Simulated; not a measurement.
B4+, 1 electrons, occupied as 1s1 (the NIST ground configuration).

Calculated with a radial shooting solver on a logarithmic mesh with Libxc functionals: scalar-relativistic Kohn-Sham, revPBE, spin-polarised, spherical densities, finite nucleus; open shells are filled with parallel spins first; Fermi nuclear charge, rms radius 2.406 fm.

Energy parts (hartree):
part                     energy
total                 -12.50123
kinetic                12.50335
electron-nucleus      -25.00682
Hartree                 1.55868
exchange-correlation   -1.55643

Orbitals (lengths in bohr, moments of r in powers of bohr; r(max) is where P^2 peaks):
\begin{tabular}{lrrr}
orbital & occ. & eigenvalue (hartree) & r(max) \\ \hline
1s up & 1 & -11.35483 & 0.1991 \\
\end{tabular}

The highest occupied level is 1s up at -308.98 eV. Spin moment in Bohr magnetons: 1.

Run on one thread of a shared host, so times are rough (Arm Neoverse V2): 0.02 s of CPU time, 0.02 s wall, 12 iterations on 2189 mesh points.
